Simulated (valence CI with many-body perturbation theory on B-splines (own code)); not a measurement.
## Ladder of approximations for Pa19+

Calculated by configuration interaction combined with many-body perturbation theory (CI+MBPT): four valence electrons over a frozen Dirac-Fock core [Xe] 4f14, radial functions for each j: 9 s, 9 p, 10 d, 8 f, 5 g, 3 h, 1 i, with the one-electron correlation potential Σ1, the two-electron term Σ2, the three-electron term Σ3, Breit, model QED; selected CI, second order for the rest (own B-spline code, finite nucleus).

No measured spectrum was set against this ion. As an estimate, terms of the open shell hold to 2 to 4 % of their energy, and close levels can change places. Only levels of the ground parity were solved; by the run's estimate the other parity begins above the list, which can be wrong where configurations are misplaced.

Each rung adds one term. CI alone is the Dirac-Coulomb CI over the frozen core; QED comes last and gives the full result, which names the levels. Energies are above (5d3/2^4) J=0 on the same rung, in cm⁻¹.

Levels are named by their leading jj configuration (3d3/2^4 stands for four electrons in 3d with j = 3/2), which in mixed levels can hold well under half, so a name can repeat and another be missing. Letters in brackets count levels of one name in rising energy.

| Level | CI alone | Σ1 | Σ2 | Σ3 | Breit | QED | Full |
| --- | --- | --- | --- | --- | --- | --- | --- |
| (5d3/2^3 5d5/2) J=1 | 58507 | +1181 | +245 | +310 | -1189 | +189 | 59243 |
| (5d3/2^3 5d5/2) J=4 | 82566 | +1232 | -1334 | -85 | -1313 | +188 | 81254 |
| (5d3/2^3 5d5/2) J=2 | 81500 | +1351 | -487 | +96 | -1367 | +210 | 81303 |
| (5d3/2^3 5d5/2) J=3 | 88853 | +1328 | -1124 | -106 | -1341 | +203 | 87813 |
| (5d3/2^2 5d5/2^2) J=0 [a] | 133069 | +2340 | +1262 | -5.0 | -2311 | +372 | 134727 |
| (5d3/2^2 5d5/2^2) J=2 [a] | 137145 | +2237 | +110 | +126 | -2231 | +354 | 137742 |
| (5d3/2^2 5d5/2^2) J=4 [a] | 139984 | +2402 | -527 | +214 | -2478 | +378 | 139974 |
| (5d3/2^2 5d5/2^2) J=3 [a] | 142419 | +2365 | -675 | +6.6 | -2390 | +373 | 142099 |
| (5d3/2^2 5d5/2^2) J=5 | 152284 | +2405 | -1870 | -20 | -2523 | +374 | 150650 |
| (5d3/2^2 5d5/2^2) J=1 | 155075 | +2435 | +169 | -68 | -2415 | +382 | 155578 |
| (5d3/2^2 5d5/2^2) J=6 | 159207 | +2437 | -2559 | +47 | -2623 | +376 | 156885 |
| (5d3/2^2 5d5/2^2) J=3 [b] | 164681 | +2373 | -1384 | -322 | -2407 | +370 | 163311 |
| (5d3/2^2 5d5/2^2) J=4 [b] | 165864 | +2441 | -1464 | -522 | -2523 | +378 | 164175 |
| (5d3/2^2 5d5/2^2) J=2 [b] | 166322 | +2430 | -758 | -266 | -2453 | +379 | 165655 |
| (5d3/2^2 5d5/2^2) J=2 [c] | 185669 | +2456 | +865 | -474 | -2409 | +382 | 186489 |
| (5d3/2^2 5d5/2^2) J=4 [c] | 194063 | +2612 | -1691 | -439 | -2603 | +401 | 192344 |
| (5d3/2^2 5d5/2^2) J=2 [d] | 212610 | +2584 | -979 | -880 | -2515 | +399 | 211219 |
| (5d3/2 5d5/2^3) J=4 [a] | 217833 | +3393 | +119 | -264 | -3470 | +541 | 218152 |
| (5d3/2 5d5/2^3) J=3 [a] | 217448 | +3511 | +827 | -199 | -3518 | +557 | 218626 |

The middle columns are the shifts that each term adds.

How does the ionisation energy move along the ladder, and which term matters most?

CI alone 458.06, + Σ1 460.21, + Σ2 461.72, + Σ3 461.74, + Breit 461.46, + QED 461.51 eV. The largest step is Σ1, 2.16 eV. NIST lists 460 ± 4 eV (theoretical).

Cost: the run behind this took 2.7 min of wall time on one thread of Arm Neoverse V1. The host was shared with other jobs.
